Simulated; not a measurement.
Relaxation path of HfCl3(OH) (intended: bonds Hf1–Cl2, Hf1–Cl3, Hf1–Cl4, Hf1–O5, O5–H6) (positions of Cl3 and O5 exchanged). Level of theory: PBE0/def2-TZVP with def2 ECPs, unrestricted as run.

```xyz
6

Hf     0.3546     0.0423    -0.0460
Cl     2.2978     0.9115    -0.7600
Cl    -1.2338     0.9533    -0.0049
Cl    -0.0644    -1.7801    -1.2879
O      0.7760    -0.7429     2.0102
H     -2.1302     0.6158     0.0886
```
Charge 0, spin multiplicity 3.

Energy above the end point at the optimiser's evaluations (trial steps that it rejected included):

```tsv
evaluation	kcal/mol
1	236.39
3	15.16
5	2.15
7	1.10
9	0.29
11	0.07
13	0.02
15	0.01
17	0.00
19	0.00
21	0.00
23	0.00
```

Distances along the way (Å):

| evaluation | O5–H6 | Cl3–H6 |
|---|---|---|
| 1 | 3.74 | 0.96 |
| 5 | 4.26 | 1.41 |
| 9 | 4.40 | 1.33 |
| 14 | 4.32 | 1.32 |
| 18 | 4.35 | 1.33 |
| 23 | 4.36 | 1.33 |

Outcome: it keeps the bonding that the shown geometry already has, which is not the intended one; minimum (C1). Spin–orbit coupling is left out, which matters for heavy atoms. The multiplicity was held at 3; other spin states were not compared, and one may lie lower. Another start of this set ends 42.2 kcal/mol lower at this level (the intended structure, bonds Hf1–Cl2, Hf1–Cl3, Hf1–Cl4, Hf1–O5, O5–H6; Cs). <S²> = 2.01.
